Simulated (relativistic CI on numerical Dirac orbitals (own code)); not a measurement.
**Forbidden transitions in Bk38+**

These numbers are calculated, not measured: Dirac-Coulomb-Breit CI, orbitals from a KLI potential per configuration, model QED, unscaled Slater integrals (own radial code, finite nucleus).

CI space (outside the closed core [Ar] 3d10): 4s2 4p6 4d10 4f13, 4s2 4p6 4d10 4f12 5s, 4s2 4p6 4d9 4f14, 4s2 4p6 4d10 4f11 5s2, 4s2 4p6 4d10 4f12 5p, 4s2 4p6 4d10 4f11 5s 5p, 4s2 4p5 4d10 4f14, 4s2 4p6 4d10 4f12 5d, 4s2 4p6 4d10 4f11 5p2, 4s2 4p6 4d10 4f11 5s 5d, 4s2 4p6 4d9 4f12 5s2, 4s 4p6 4d10 4f14, 4s2 4p6 4d8 4f14 5s, 4s2 4p6 4d9 4f13 5p, 4s2 4p6 4d10 4f12 6s, 4s2 4p6 4d10 4f12 5g. Levels of other configurations are missing.

```
λ vac (Å)                                 Lower                                 Upper  Type   A (s⁻¹)  E lower (Ry)  E upper (Ry)
   63.138    4s2 4p6 4d10 4f12 5p 2I°_13/2 [28]  4s2 4p6 4d10 4f11 5s2 2L°_17/2 [115]    E2  9.80e+03       23.3660       37.7990
   66.499    4s2 4p6 4d10 4f12 5p 2K°_13/2 [42]  4s2 4p6 4d10 4f11 5s2 2L°_15/2 [127]    E2  7.96e+03       25.1928       38.8964
   474.43      4s2 4p6 4d10 4f12 5s 4H_13/2 [3]     4s2 4p6 4d10 4f12 5s 2I_13/2 [18]    M1  1.36e+04       17.3713       19.2920
   503.84      4s2 4p6 4d10 4f12 5s 4P_3/2 [20]      4s2 4p6 4d10 4f12 5s 2S_1/2 [26]    M1  9.08e+04       19.4275       21.2362
   505.93      4s2 4p6 4d10 4f12 5s 2H_11/2 [4]     4s2 4p6 4d10 4f12 5s 2I_11/2 [19]    M1  1.26e+04       17.4977       19.2988
   531.11      4s2 4p6 4d10 4f12 5s 2P_1/2 [21]      4s2 4p6 4d10 4f12 5s 2S_1/2 [26]    M1  4.54e+04       19.5204       21.2362
   560.47   4s2 4p6 4d10 4f11 5s2 4I°_15/2 [98]  4s2 4p6 4d10 4f11 5s2 2K°_15/2 [109]    M1  3.06e+04       35.6991       37.3250
   579.91  4s2 4p6 4d10 4f11 5s2 2K°_15/2 [109]  4s2 4p6 4d10 4f11 5s2 2L°_15/2 [127]    M1  2.71e+04       37.3250       38.8964
   606.25       4s2 4p6 4d10 4f12 5s 2D_3/2 [8]      4s2 4p6 4d10 4f12 5s 2P_1/2 [21]    M1  2.13e+04       18.0173       19.5204
   617.56      4s2 4p6 4d10 4f12 5s 4F_5/2 [14]      4s2 4p6 4d10 4f12 5s 2D_3/2 [24]    M1  5.49e+04       18.7713       20.2469
   623.85      4s2 4p6 4d10 4f12 5s 2F_7/2 [15]      4s2 4p6 4d10 4f12 5s 2D_5/2 [25]    M1  2.99e+04       18.7932       20.2540
   639.49       4s2 4p6 4d10 4f12 5s 2D_5/2 [7]      4s2 4p6 4d10 4f12 5s 4P_3/2 [20]    M1  2.22e+04       18.0025       19.4275
   695.53  4s2 4p6 4d10 4f11 5s2 4I°_13/2 [103]  4s2 4p6 4d10 4f11 5s2 4I°_11/2 [119]    M1  9.21e+04       36.8010       38.1112
   697.17     4s2 4p6 4d10 4f12 5s 4H_11/2 [10]      4s2 4p6 4d10 4f12 5s 2H_9/2 [23]    M1  5.92e+04       18.5638       19.8709
   716.65       4s2 4p6 4d10 4f12 5s 4F_9/2 [5]      4s2 4p6 4d10 4f12 5s 2F_7/2 [15]    M1  2.59e+04       17.5217       18.7932
   716.86  4s2 4p6 4d10 4f11 5s2 2H°_11/2 [100]   4s2 4p6 4d10 4f11 5s2 4G°_9/2 [110]    M1  3.72e+04       36.1969       37.4681
   739.74       4s2 4p6 4d10 4f12 5s 4H_9/2 [9]      4s2 4p6 4d10 4f12 5s 4H_7/2 [22]    M1  5.37e+04       18.5595       19.7914
   740.38      4s2 4p6 4d10 4f12 5s 2H_11/2 [4]      4s2 4p6 4d10 4f12 5s 2G_9/2 [12]    M1  4.84e+03       17.4977       18.7285
   755.12       4s2 4p6 4d10 4f12 5s 4F_9/2 [5]      4s2 4p6 4d10 4f12 5s 2G_9/2 [12]    M1  1.98e+04       17.5217       18.7285
   759.54    4s2 4p6 4d10 4f11 5s2 2G°_9/2 [99]   4s2 4p6 4d10 4f11 5s2 4F°_7/2 [107]    M1  4.35e+04       36.0660       37.2657
   764.13      4s2 4p6 4d10 4f12 5s 4H_13/2 [3]     4s2 4p6 4d10 4f12 5s 4H_11/2 [10]    M1  4.94e+04       17.3713       18.5638
   769.76         4s2 4p6 4d10 4f13 2F°_7/2 [1]         4s2 4p6 4d10 4f13 2F°_5/2 [2]    M1  3.36e+04        0.0000        1.1838
   778.95       4s2 4p6 4d10 4f12 5s 2F_7/2 [6]      4s2 4p6 4d10 4f12 5s 4F_5/2 [14]    M1  3.38e+04       17.6014       18.7713
   782.09       4s2 4p6 4d10 4f12 5s 2D_3/2 [8]      4s2 4p6 4d10 4f12 5s 4F_3/2 [17]    M1  2.64e+04       18.0173       19.1825
   782.82       4s2 4p6 4d10 4f12 5s 4F_9/2 [5]      4s2 4p6 4d10 4f12 5s 4F_7/2 [11]    M1  1.02e+04       17.5217       18.6858
   789.25       4s2 4p6 4d10 4f12 5s 2D_5/2 [7]      4s2 4p6 4d10 4f12 5s 4P_5/2 [16]    M1  2.57e+04       18.0025       19.1571
   797.64      4s2 4p6 4d10 4f12 5s 2G_9/2 [12]      4s2 4p6 4d10 4f12 5s 2H_9/2 [23]    M1  1.41e+04       18.7285       19.8709
   826.94   4s2 4p6 4d10 4f11 5s2 4I°_15/2 [98]  4s2 4p6 4d10 4f11 5s2 4I°_13/2 [103]    M1  5.68e+04       35.6991       36.8010
   840.40       4s2 4p6 4d10 4f12 5s 2F_7/2 [6]      4s2 4p6 4d10 4f12 5s 4F_7/2 [11]    M1  1.52e+04       17.6014       18.6858
   858.21      4s2 4p6 4d10 4f12 5s 2H_11/2 [4]       4s2 4p6 4d10 4f12 5s 4H_9/2 [9]    M1  4.12e+04       17.4977       18.5595
```

Terms are leading LS components. Brackets give the number of a level in order of energy, since labels repeat. The list gives strong lines, with weight on those to low levels, among the lowest 200 of 2491 levels, so that lines to higher ones, which can be the strongest, are missing. Levels whose partners in the same complex of configurations lie outside the list can be far off, and so can their lines. Rates are taken at the computed energies, electric ones in the length gauge.

At this charge energies of transitions that change n are usually good to better than 1 %, and those within a shell (Δn = 0) to a few per cent.

LS names give the leading component of a level, which can be under half, so a name can repeat, a term be missing and a line seem to break the LS rules.

Timing: the calculation behind this took 2.1 s on one thread (processor not recorded).
